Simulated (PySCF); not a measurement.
PySCF input (CCSD(T)/cc-pVDZ):

```python
from pyscf import gto, scf, mp, cc as ccmod

mol = gto.M(
    atom='''
    S    -0.00000000   -0.00000000   -1.55270754
    C     0.00000000    0.00000000    0.00000000
    S     0.00000000    0.00000000    1.55270754
    ''',
    basis='cc-pvdz',
    charge=0,
    spin=0,
    verbose=4,
)

mf = scf.RHF(mol)
mf.conv_tol = 1e-10
mf.max_cycle = 100
mf.kernel()
mp2 = mp.MP2(mf, frozen=11).run()
cc = ccmod.CCSD(mf, frozen=11)
cc.max_cycle = 100
cc.kernel()
et = cc.ccsd_t()
print(f'E(CCSD(T)) = {cc.e_tot + et:.9f}')
```

End of the output:

```
Extra cycle  E= -832.926005973175  delta_E= -2.27e-13  |g|= 1.54e-07  |ddm|= 1.06e-06
converged SCF energy = -832.926005973175

******** <class 'pyscf.mp.mp2.RMP2'> ********
nocc = 8, nmo = 39
frozen orbitals 11
E(RMP2) = -833.318938985177  E_corr = -0.39293301200158
E(SCS-RMP2) = -833.301706715616  E_corr = -0.375700742440474
E_corr(same-spin) = -0.110560236878563
E_corr(oppo-spin) = -0.282372775123017

******** <class 'pyscf.cc.ccsd.CCSD'> ********
CC2 = 0
CCSD nocc = 8, nmo = 39
frozen orbitals 11
max_cycle = 100
direct = 0
conv_tol = 1e-07
conv_tol_normt = 1e-05
diis_space = 6
diis_start_cycle = 0
diis_start_energy_diff = 1e+09
Init t2, MP2 energy = -833.318938985654  E_corr(MP2) -0.392933012479285
Init E_corr(CCSD) = -0.392933012479294
cycle = 1  E_corr(CCSD) = -0.386160223405502  dE = 0.00677278907  norm(t1,t2) = 0.0819337
cycle = 2  E_corr(CCSD) = -0.403949682804409  dE = -0.0177894594  norm(t1,t2) = 0.0300859
cycle = 3  E_corr(CCSD) = -0.402381398317383  dE = 0.00156828449  norm(t1,t2) = 0.0166303
cycle = 4  E_corr(CCSD) = -0.404310493307852  dE = -0.00192909499  norm(t1,t2) = 0.00579839
cycle = 5  E_corr(CCSD) = -0.404417483422955  dE = -0.000106990115  norm(t1,t2) = 0.00117213
cycle = 6  E_corr(CCSD) = -0.404272020025746  dE = 0.000145463397  norm(t1,t2) = 0.00032079
cycle = 7  E_corr(CCSD) = -0.40427304040371  dE = -1.02037796e-06  norm(t1,t2) = 6.71004e-05
cycle = 8  E_corr(CCSD) = -0.404275457997445  dE = -2.41759373e-06  norm(t1,t2) = 2.08125e-05
cycle = 9  E_corr(CCSD) = -0.404274463792309  dE = 9.94205136e-07  norm(t1,t2) = 6.37941e-06
cycle = 10  E_corr(CCSD) = -0.404274449572515  dE = 1.42197948e-08  norm(t1,t2) = 1.9982e-06
CCSD converged
E(CCSD) = -833.3302804227476  E_corr = -0.4042744495725146
CCSD(T) correction = -0.0225087630109126
E(CCSD(T)) = -833.352789186
```
